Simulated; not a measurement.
Results of a calculation; reference values are marked as such.
All-electron atom: Pa32+ in [Kr] 4d10 4f13. Code: a radial shooting solver on a logarithmic mesh with Libxc functionals. Model: scalar-relativistic Kohn-Sham, PBE, spin-polarised, spherical densities, finite nucleus; open shells are filled with parallel spins first (spin-orbit coupling, left out, can overturn this in heavy ions); Fermi nuclear charge, rms radius 5.6995 fm.

X-ray form factor f0, the Fourier transform of the density (f0(0) = 59):

| sin(theta)/lambda (1/angstrom) | f0 (electrons) |
|---|---|
| 0.05 | 58.914 |
| 0.1 | 58.656 |
| 0.15 | 58.229 |
| 0.2 | 57.640 |
| 0.25 | 56.895 |
| 0.3 | 56.004 |
| 0.4 | 53.829 |
| 0.5 | 51.215 |
| 0.6 | 48.278 |
| 0.8 | 41.910 |
| 1 | 35.591 |
| 1.25 | 28.691 |
| 1.5 | 23.393 |
| 2 | 17.147 |

The calculation behind this needed 0.15 s on one thread (processor not recorded).
